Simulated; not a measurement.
Results of a calculation; reference values are marked as such.
Ds, configuration [Hg] 5f14 6p4 6d9 7s1 6f2 (a chosen configuration; the ground configuration is not known). Code: a radial shooting solver on a logarithmic mesh with Libxc functionals. Model: scalar-relativistic Kohn-Sham, AM05, spin-polarised, spherical densities, finite nucleus; open shells are filled with parallel spins first (spin-orbit coupling, left out, can overturn this in heavy ions); Fermi nuclear charge, rms radius 6.05 fm (estimated from 0.836 A^(1/3) + 0.57 fm).

Unscreened Slater integrals over Kohn-Sham orbitals (eV). They are taken over the spin-up orbitals.

F0(6f,6f): 2.4531
F2(6f,6f): 1.3075
F4(6f,6f): 0.86076
F6(6f,6f): 0.63323
F0(6f,7s): 3.1639
G3(6f,7s): 0.10429
F0(6f,6d): 3.1746
F2(6f,6d): 0.25910
F4(6f,6d): 0.072302
G1(6f,6d): 0.077802
G3(6f,6d): 0.046071
G5(6f,6d): 0.032080
F0(6f,6p): 3.1800
F2(6f,6p): 0.14120
G2(6f,6p): 0.013402
G4(6f,6p): 0.0093769
F0(7s,7s): 10.695
F0(7s,6d): 11.985
G2(7s,6d): 4.1603
F0(7s,6p): 12.864
G1(7s,6p): 1.5358
F0(6d,6d): 14.532
F2(6d,6d): 7.7835
F4(6d,6d): 5.2362
F0(6d,6p): 16.587
F2(6d,6p): 8.2035
G1(6d,6p): 9.2111
G3(6d,6p): 5.8209
F0(6p,6p): 20.265
F2(6p,6p): 11.125

Derived for the open shells (J is the average intra-shell exchange parameter used in DFT+U). 6p: J = F2/5 = 2.225 eV. 6d: Racah B = F2/49 - 5 F4/441 = 0.09948 eV, C = 35 F4/441 = 0.4156 eV, C/B = 4.18, F4/F2 = 0.673, J = (F2 + F4)/14 = 0.9300 eV. 6f: F4/F2 = 0.658, F6/F2 = 0.484, J = (286 F2 + 195 F4 + 250 F6)/6435 = 0.1088 eV.

The calculation behind this needed 0.4 s of wall time on one thread (processor not recorded).
